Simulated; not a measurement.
The numbers below are computed, except where a source is named.
Species: At IV. Configuration: [Xe] 4f14 5d9.5 6s2 6p2 7p0.5 (fractional occupations, a model configuration). Level of theory: Dirac Kohn-Sham, PBE, spin-unpolarised, spherical densities, point nucleus; open shells are shared between the two j in proportion to 2j + 1 (a radial shooting solver on a logarithmic mesh with Libxc functionals).

Normalised radial functions P(r) = r R(r) (large component), r in bohr:

| r | 6d3/2 | 7s1/2 |
|---|---|---|
| 0.002511 | 0.0001 | 0.0389 |
| 0.002946 | 0.0001 | 0.0420 |
| 0.003458 | 0.0002 | 0.0449 |
| 0.004057 | 0.0003 | 0.0475 |
| 0.004761 | 0.0005 | 0.0495 |
| 0.005588 | 0.0007 | 0.0506 |
| 0.006557 | 0.0010 | 0.0505 |
| 0.007695 | 0.0015 | 0.0488 |
| 0.00903 | 0.0021 | 0.0451 |
| 0.0106 | 0.0032 | 0.0389 |
| 0.01254 | 0.0047 | 0.0294 |
| 0.01471 | 0.0068 | 0.0173 |
| 0.01726 | 0.0099 | 0.0022 |
| 0.02026 | 0.0142 | -0.0153 |
| 0.02377 | 0.0201 | -0.0342 |
| 0.0279 | 0.0281 | -0.0525 |
| 0.03274 | 0.0386 | -0.0677 |
| 0.03842 | 0.0518 | -0.0765 |
| 0.04509 | 0.0678 | -0.0754 |
| 0.05291 | 0.0859 | -0.0615 |
| 0.06209 | 0.1046 | -0.0340 |
| 0.07286 | 0.1213 | 0.0052 |
| 0.0855 | 0.1318 | 0.0496 |
| 0.1011 | 0.1308 | 0.0901 |
| 0.1187 | 0.1129 | 0.1091 |
| 0.1393 | 0.0750 | 0.0974 |
| 0.1635 | 0.0174 | 0.0511 |
| 0.1918 | -0.0533 | -0.0214 |
| 0.2251 | -0.1239 | -0.0979 |
| 0.2642 | -0.1759 | -0.1478 |
| 0.31 | -0.1906 | -0.1442 |
| 0.3638 | -0.1556 | -0.0778 |
| 0.4269 | -0.0708 | 0.0341 |
| 0.501 | 0.0487 | 0.1504 |
| 0.5879 | 0.1752 | 0.2209 |
| 0.6899 | 0.2754 | 0.2078 |
| 0.8161 | 0.3191 | 0.0964 |
| 0.9577 | 0.2832 | -0.0713 |
| 1.124 | 0.1714 | -0.2397 |
| 1.319 | 0.0005 | -0.3446 |
| 1.548 | -0.2005 | -0.3394 |
| 1.816 | -0.3971 | -0.2112 |
| 2.131 | -0.5537 | 0.0135 |
| 2.501 | -0.6411 | 0.2732 |
| 2.935 | -0.6462 | 0.4923 |
| 3.445 | -0.5757 | 0.6095 |
| 4.042 | -0.4526 | 0.6011 |
| 4.744 | -0.3120 | 0.4914 |
| 5.611 | -0.1780 | 0.3225 |
| 6.585 | -0.0867 | 0.1752 |
| 7.728 | -0.0342 | 0.0758 |
| 9.068 | -0.0105 | 0.0252 |
| 10.64 | -0.0024 | 0.0062 |
| 12.49 | -0.0004 | 0.0011 |
| 14.66 | 0.0000 | 0.0001 |

6d3/2 (empty): eigenvalue -19.440 eV, 3 radial nodes at r = 0.170, 0.471, 1.32 bohr, <r> = 3.10 bohr, 90 % of the charge inside 4.50 bohr. 7s1/2 (empty): eigenvalue -19.037 eV, 6 radial nodes at r = 0.0176, 0.0715, 0.184, 0.408, 0.898, 2.11 bohr, <r> = 3.89 bohr, 90 % of the charge inside 5.44 bohr.

Timing: the calculation behind this took 0.27 s of wall time on one thread (processor not recorded).
